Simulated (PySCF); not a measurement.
A PySCF script (with the pyscf-properties extension) for the NMR shieldings of SMILES [NH]1C[C@@H](C=C)[CH2][Ge@H]1[C]#N, C6H10GeN2, on a GFN2-xTB geometry:

```python
import basis_set_exchange as bse
import numpy as np
from pyscf import gto, dft
from pyscf.prop import nmr

atoms = """
C    -3.106883    0.236668   -0.611634
C    -1.977780    0.359198    0.060438
C    -0.655028   -0.161501   -0.401693
C    -0.026557   -1.117867    0.620432
N     1.324031   -1.408407    0.153243
Ge    2.083346    0.061147   -0.595655
C     3.390598    0.953847    0.526101
N     4.148777    1.451497    1.225059
C     0.333457    0.987124   -0.644826
H    -3.150708   -0.273751   -1.560002
H    -4.035732    0.640031   -0.245813
H    -1.959116    0.879836    1.010074
H    -0.780596   -0.715840   -1.336507
H    -0.602225   -2.046913    0.670072
H    -0.041887   -0.655606    1.617269
H     1.816521   -2.055797    0.749828
H     2.840437   -0.349820   -1.837039
H     0.285791    1.708143    0.175347
H     0.103750    1.517261   -1.566990
"""
names = dict.fromkeys(["C", "N", "Ge", "H"], "pcSseg-1")
basis = {el: gto.basis.parse(bse.get_basis(n, elements=[el], fmt="nwchem")) for el, n in names.items()}
mol = gto.M(atom=atoms, basis=basis, charge=0, verbose=0)
mf = dft.RKS(mol, xc="PBE0")
mf.grids.level = 2
mf.grids.alignment = dft.numint.BLKSIZE   # the property module wants whole blocks of grid points
mf.conv_tol = 1e-9
mf.kernel()

calc = nmr.RKS(mf)   # GIAO
C = mf.mo_coeff
Co = C[:, mf.mo_occ > 0]
resp = mf.gen_response(singlet=True, hermi=2)
def vind(x):   # induced exchange potential for any number of trial vectors
    d = np.einsum("pi,xij,qj->xpq", C, 2 * x.reshape(-1, C.shape[1], Co.shape[1]), Co, optimize=True)
    return np.einsum("xpq,pi,qj->xij", resp(d - d.transpose(0, 2, 1)), C, Co, optimize=True).ravel()
mo1, _ = nmr.rhf.solve_mo1(calc, with_cphf=vind)
sigma = calc.kernel(mo1)
for i, s in enumerate(sigma):   # ppm
    w = np.linalg.eigvalsh((s + s.T) / 2)
    print("%2d %-2s iso %8.1f  s11 %8.1f  s22 %8.1f  s33 %8.1f" % (i, mol.atom_pure_symbol(i), w.mean(), *w))
```

Task: What does it print?

Result: 
```
 0 C  iso     63.6  s11    -49.7  s22     82.1  s33    158.5
 1 C  iso     37.8  s11    -83.3  s22     51.9  s33    144.7
 2 C  iso    136.9  s11    120.1  s22    130.7  s33    160.0
 3 C  iso    130.2  s11    107.3  s22    126.6  s33    156.6
 4 N  iso    232.3  s11    191.3  s22    228.0  s33    277.6
 5 Ge iso   1392.1  s11   1282.5  s22   1386.1  s33   1507.8
 6 C  iso     62.6  s11    -52.8  s22    -51.4  s33    292.0
 7 N  iso    -88.3  s11   -288.4  s22   -276.8  s33    300.2
 8 C  iso    162.2  s11    141.5  s22    159.7  s33    185.5
 9 H  iso     26.2  s11     22.2  s22     25.2  s33     31.1
10 H  iso     26.3  s11     23.1  s22     25.1  s33     30.8
11 H  iso     25.7  s11     22.8  s22     24.5  s33     29.9
12 H  iso     29.4  s11     25.9  s22     26.7  s33     35.6
13 H  iso     28.4  s11     23.2  s22     27.5  s33     34.5
14 H  iso     28.9  s11     23.9  s22     27.5  s33     35.3
15 H  iso     31.0  s11     21.2  s22     28.1  s33     43.7
16 H  iso     26.4  s11     18.8  s22     21.4  s33     39.0
17 H  iso     30.5  s11     25.2  s22     29.5  s33     36.8
18 H  iso     30.1  s11     25.2  s22     28.0  s33     37.2
```

These numbers come from an equivalent density-fitted implementation of the same equations, which agrees with the script to about 0.01 ppm for H and up to a few tenths of a ppm for heavy atoms, so last digits may differ.

Relativistic effects, spin–orbit coupling among them, are left out; they matter for Ge and for the light atoms bonded to it.

Size and cost of the density-fitted run: 227 basis functions, 2.3 min wall time on 1 thread of an AMD EPYC, shared host; peak memory 1.1 GiB.
